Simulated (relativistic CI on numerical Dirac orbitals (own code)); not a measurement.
Hs LI: sensitivity of the levels to the model

Base calculation: Dirac-Coulomb-Breit CI, KLI orbitals optimised for each configuration, model QED, unscaled Slater integrals.

Configuration list (outside the closed core [Ar] 3d10): 4s2 4p6 4d10 4f12, 4s2 4p6 4d9 4f13, 4s2 4p6 4d10 4f11 5s, 4s2 4p6 4d8 4f14, 4s2 4p6 4d10 4f10 5s2, 4s2 4p5 4d10 4f13, 4s2 4p6 4d10 4f11 5p, 4s2 4p6 4d10 4f10 5s 5p, 4s2 4p6 4d9 4f12 5s, 4s2 4p4 4d10 4f14, 4s 4p6 4d10 4f13, 4s2 4p6 4d8 4f13 5s, 4s2 4p6 4d10 4f11 5f, 4s2 4p5 4d10 4f11 5s2, 4p6 4d10 4f14, 4s 4p6 4d9 4f14. Levels of other configurations are missing.

Variants: (1) valence Slater integrals scaled by 0.9; (2) QED terms removed; (3) non-relativistic limit. Shifts of the energy above 4s2 4p6 4d10 4f12 3H_6, in eV, for the lowest level and the first level of each name with at least 55 % of one term (blank where a level changes its place among those of its configuration and J or its character, or is not in the variant):

| Level | Base | Δ(1) | Δ(2) | Δ(3) |
| --- | --- | --- | --- | --- |
| 4s2 4p6 4d10 4f12 3H_6 | 0.000 | 0.000 | 0.000 | 0.000 |
| 4s2 4p6 4d10 4f12 3F_4 | 1.943 | -0.178 | +0.001 |  |
| 4s2 4p6 4d10 4f12 3P_0 | 22.335 | -1.976 | -0.002 | -8.222 |
| 4s2 4p6 4d10 4f12 3H_5 | 30.135 | +0.089 | -0.101 | -30.135 |
| 4s2 4p6 4d10 4f12 3F_3 | 33.388 | -0.189 | -0.101 | -30.446 |
| 4s2 4p6 4d10 4f12 3P_2 | 40.264 | -0.837 | -0.101 |  |
| 4s2 4p6 4d10 4f12 1I_6 | 41.858 | -1.155 | -0.099 | -28.237 |
| 4s2 4p6 4d10 4f12 3P_1 | 44.941 | -1.280 | -0.100 | -30.828 |
| 4s2 4p6 4d10 4f12 3H_4 | 62.505 | -0.011 | -0.202 |  |
| 4s2 4p6 4d10 4f12 1S_0 | 85.255 | -2.228 | -0.199 | -53.318 |
| 4s2 4p6 4d10 4f11 5s 5I°_8 | 401.804 | +0.864 | -2.367 | +364.233 |
| 4s2 4p6 4d10 4f11 5s 3I°_7 | 404.678 | +0.570 | -2.366 |  |
| 4s2 4p6 4d10 4f11 5s 3D°_3 | 419.392 | -0.718 | -2.367 |  |
| 4s2 4p6 4d10 4f11 5s 5I°_7 | 432.170 | +0.953 | -2.467 |  |

At this charge energies of transitions that change n are usually good to better than 1 %, and those within a shell (Δn = 0) to a few per cent.

Ionisation energy from the two ground configurations alone: base 2801.66 eV; valence Slater integrals scaled by 0.9 2802.36 eV.

LS names give the leading component of a level, which can be under half, so a name can repeat, a term be missing and a line seem to break the LS rules.

Timing: 4 timed runs behind this needed 1.5 to 2.2 s of wall time each, on one thread (processor not recorded).
